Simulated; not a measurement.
Starting geometry of a relaxation: Si(OH)4 (intended: SMILES O[Si](O)(O)O), every atom displaced at random, sigma 0.10 A.

```xyz
9

O      0.7306     1.0961    -0.8064
Si    -0.0004     0.0827     0.2099
O     -0.9986     0.8218     0.9183
O     -0.6966    -1.3757    -1.2563
O      0.9691    -0.9514     0.9513
H      0.9566     2.2105    -0.4230
H     -1.3260     0.2871     1.6399
H     -1.1980    -0.6897    -1.7177
H      1.5631    -1.4813     0.4839
```
Charge 0, spin multiplicity 1.

Problem. What does the optimisation end at, by PBE0/def2-TZVP, restricted as run?

Solution. After 10 energy evaluations the energy has fallen by 412.7 kJ/mol and the intended bonds are there. Against the start: Newly counted as bonds: O1–H6 (1.20 → 0.96 Å), Si2–O4 (2.18 → 1.63 Å). The end point (S4): minimum.

Final geometry:
```xyz
9

O      0.6975     1.1650    -0.9037
Si    -0.0003     0.0000     0.0000
O     -1.0452     0.7563     0.9986
O     -0.6599    -1.0617    -1.0482
O      1.0064    -0.8596     0.9531
H      0.8820     1.9959    -0.4638
H     -1.3249     0.2690     1.7747
H     -1.0475    -0.6941    -1.8436
H      1.4916    -1.5708     0.5327
```

Bonds are judged by distance (1.2 times the sum of covalent radii, 1.32 for bridging hydrogen, 1.5 where pieces are held stiffly; atoms across a flat four-ring of two O, N, S or halogen bridges, and doubly bridged s-block atoms, are not joined).
